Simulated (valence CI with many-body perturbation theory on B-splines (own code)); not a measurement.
E1 line list for Mc CX

Level of theory: configuration interaction combined with many-body perturbation theory (CI+MBPT): four valence electrons over a frozen Dirac-Fock core [He], a basis of 11 s, 11 p, 9 d, 7 f, 5 g, 2 h, 1 i functions for each j, with the one-electron correlation potential Σ1 (screened to all orders), the two-electron term Σ2, the three-electron term Σ3, Breit, model QED; selected single and double excitations, second order for the rest (own B-spline code, finite nucleus).

No measured spectrum was set against this ion. As an estimate, large intervals hold to a few tenths of a per cent, small ones and those within an open d or f shell to about a per cent. Among the levels kept, up to 310 cm⁻¹ of a level comes from second order outside the variational space, and about a tenth of that is noise between levels of different J, which matters for small intervals. The start configuration was taken from a lighter ion of the sequence.

Lines 151 to 200 of 284 in falling wavelength, among levels below 3542.2 Ry, chosen from the strongest by gf and those to the six lowest levels. Wavelengths and rates use the calculated energies. Electric multipoles are in the length gauge, E1 and E2 with the static RPA response of the core. Weak lines are less certain than strong ones. Lines between different terms over intervals too small for the method are left out, as are lines whose strength nearly cancels. The highest levels of a list are the least certain.

Levels are named by their leading jj configuration (3d3/2^4 stands for four electrons in 3d with j = 3/2), which in mixed levels can hold well under half, so a name can repeat and another be missing. Letters in brackets count levels of one name in rising energy.

```csv
λ vac (nm),Upper,Lower,A (s⁻¹),S (a.u.)
0.06298,(2s^2 2p1/2 3p1/2) J=1,(2s 2p1/2^2 2p3/2) J=2,1.68e+12,6.20e-07
0.06243,(2s^2 2p1/2 4d5/2) J=2,(2s^2 2p3/2^2) J=2,4.82e+11,2.90e-07
0.06241,(2s 2p1/2^2 3s) J=1,(2s 2p1/2^2 2p3/2) J=1,4.24e+14,1.53e-04
0.06233,(2p1/2^2 2p3/2 3s) J=1,(2p1/2^2 2p3/2^2) J=0,8.51e+14,3.05e-04
0.06227,(2s 2p1/2 2p3/2 3s) J=2 [b],(2s 2p1/2 2p3/2^2) J=1 [b],7.00e+14,4.17e-04
0.06223,(2s 2p1/2 2p3/2 3s) J=1 [a],(2s 2p1/2 2p3/2^2) J=0,6.20e+14,2.21e-04
0.06210,(2s 2p1/2^2 4p3/2) J=2,(2s^2 2p3/2^2) J=2,1.50e+11,8.85e-08
0.06210,(2s 2p1/2^2 3s) J=0,(2s 2p1/2^2 2p3/2) J=1,2.44e+15,2.88e-04
0.06209,(2s 2p1/2^2 4p3/2) J=1,(2s^2 2p3/2^2) J=2,3.24e+11,1.15e-07
0.06200,(2p1/2^2 2p3/2 3s) J=2,(2p1/2^2 2p3/2^2) J=2,1.29e+15,7.60e-04
0.06195,(2s^2 2p3/2 3s) J=1,(2s^2 2p3/2^2) J=0,8.68e+14,3.05e-04
0.06194,(2p1/2^2 2p3/2 3s) J=1,(2p1/2^2 2p3/2^2) J=2,2.12e+15,7.47e-04
0.06190,(2s 2p1/2 2p3/2 3s) J=1 [b],(2s 2p1/2 2p3/2^2) J=1 [a],9.26e+14,3.25e-04
0.06189,(2s 2p1/2 2p3/2 3s) J=0,(2s 2p1/2 2p3/2^2) J=1 [b],2.56e+15,2.99e-04
0.06189,(2s 2p1/2 2p3/2 3s) J=1 [b],(2s 2p1/2 2p3/2^2) J=2 [b],1.79e+15,6.28e-04
0.06187,(2s 2p1/2^2 3s) J=1,(2s 2p1/2^2 2p3/2) J=2,2.18e+15,7.63e-04
0.06182,(2s 2p1/2 2p3/2 3s) J=3,(2s 2p1/2 2p3/2^2) J=3,1.16e+15,9.48e-04
0.06180,(2s 2p1/2 2p3/2 3s) J=2 [a],(2s 2p1/2 2p3/2^2) J=2 [a],1.16e+15,6.76e-04
0.06180,(2s^2 2p1/2 3s) J=1,(2s^2 2p1/2 2p3/2) J=2,2.15e+15,7.53e-04
0.06180,(2s 2p1/2 2p3/2 3s) J=2 [c],(2s 2p1/2 2p3/2^2) J=2 [b],1.03e+15,5.99e-04
0.06179,(2s 2p1/2 2p3/2 3s) J=1 [c],(2s 2p1/2 2p3/2^2) J=1 [a],7.19e+14,2.51e-04
0.06178,(2s^2 2p1/2 3s) J=0,(2s^2 2p1/2 2p3/2) J=1,2.59e+15,3.01e-04
0.06178,(2s^2 2p1/2 3s) J=1,(2s^2 2p1/2 2p3/2) J=1,4.29e+14,1.50e-04
0.06161,(2s^2 2p3/2 3s) J=2,(2s^2 2p3/2^2) J=2,1.30e+15,7.51e-04
0.06161,(2s 2p1/2 2p3/2 3s) J=2 [b],(2s 2p1/2 2p3/2^2) J=3,1.84e+15,1.06e-03
0.06160,(2s 2p1/2 2p3/2 3s) J=1 [a],(2s 2p1/2 2p3/2^2) J=2 [a],1.95e+15,6.73e-04
0.06156,(2s^2 2p3/2 3s) J=1,(2s^2 2p3/2^2) J=2,2.17e+15,7.48e-04
0.06036,(2s 2p1/2 2p3/2 3p1/2) J=1 [a],(2s^2 2p3/2^2) J=2,1.71e+12,5.57e-07
0.05991,(2s 2p1/2^2 3p1/2) J=1,(2s^2 2p1/2 2p3/2) J=2,1.94e+12,6.19e-07
0.05991,(2s 2p1/2 2p3/2 3p1/2) J=2 [b],(2s^2 2p3/2^2) J=2,5.12e+12,2.72e-06
0.05989,(2s 2p1/2^2 3p1/2) J=1,(2s^2 2p1/2 2p3/2) J=1,5.35e+11,1.70e-07
0.05986,(2s 2p1/2^2 3p1/2) J=0,(2s^2 2p1/2 2p3/2) J=1,1.41e+13,1.50e-06
0.05981,(2s 2p1/2 2p3/2 3p1/2) J=2 [c],(2s^2 2p3/2^2) J=2,2.52e+12,1.33e-06
0.05940,(2s 2p1/2 2p3/2 3p1/2) J=1 [c],(2s^2 2p3/2^2) J=2,7.86e+12,2.44e-06
0.05871,(2p1/2^2 2p3/2 3s) J=2,(2s^2 2p3/2^2) J=2,1.81e+11,9.06e-08
0.05293,(2s^2 2p1/2 3p3/2) J=2,(2s 2p1/2^2 2p3/2) J=1,8.95e+11,3.28e-07
0.05161,(2s 2p1/2^2 3d3/2) J=2,(2s 2p1/2^2 2p3/2) J=1,1.29e+14,4.38e-05
0.05160,(2s 2p1/2^2 3d3/2) J=1,(2s 2p1/2^2 2p3/2) J=1,1.27e+15,2.59e-04
0.05123,(2s 2p1/2^2 3d3/2) J=2,(2s 2p1/2^2 2p3/2) J=2,1.48e+15,4.90e-04
0.05123,(2s 2p1/2^2 3d3/2) J=1,(2s 2p1/2^2 2p3/2) J=2,2.65e+14,5.27e-05
0.05120,(2s^2 2p1/2 3d3/2) J=2,(2s^2 2p1/2 2p3/2) J=2,1.44e+15,4.77e-04
0.05119,(2s^2 2p1/2 3d3/2) J=2,(2s^2 2p1/2 2p3/2) J=1,1.62e+14,5.35e-05
0.05115,(2s^2 2p1/2 3d3/2) J=1,(2s^2 2p1/2 2p3/2) J=2,2.61e+14,5.17e-05
0.05113,(2s^2 2p1/2 3d3/2) J=1,(2s^2 2p1/2 2p3/2) J=1,1.34e+15,2.64e-04
0.05043,(2s 2p1/2^2 3p3/2) J=2,(2s^2 2p1/2 2p3/2) J=2,1.04e+12,3.30e-07
0.05041,(2s 2p1/2^2 3p3/2) J=2,(2s^2 2p1/2 2p3/2) J=1,1.32e+13,4.18e-06
0.05039,(2s 2p1/2^2 3p3/2) J=1,(2s^2 2p1/2 2p3/2) J=2,8.63e+11,1.63e-07
0.05038,(2s 2p1/2^2 3p3/2) J=1,(2s^2 2p1/2 2p3/2) J=1,3.19e+12,6.04e-07
0.04999,(2s 2p1/2^2 3d5/2) J=2,(2s 2p1/2^2 2p3/2) J=1,8.44e+15,2.60e-03
0.04969,(2s 2p1/2^2 3d5/2) J=3,(2s 2p1/2^2 2p3/2) J=2,9.41e+15,3.99e-03
```

The calculation behind this took 5.7 min of wall time on one thread of Intel Xeon Platinum 8375C (Ice Lake). The host was shared, so the time is rough.
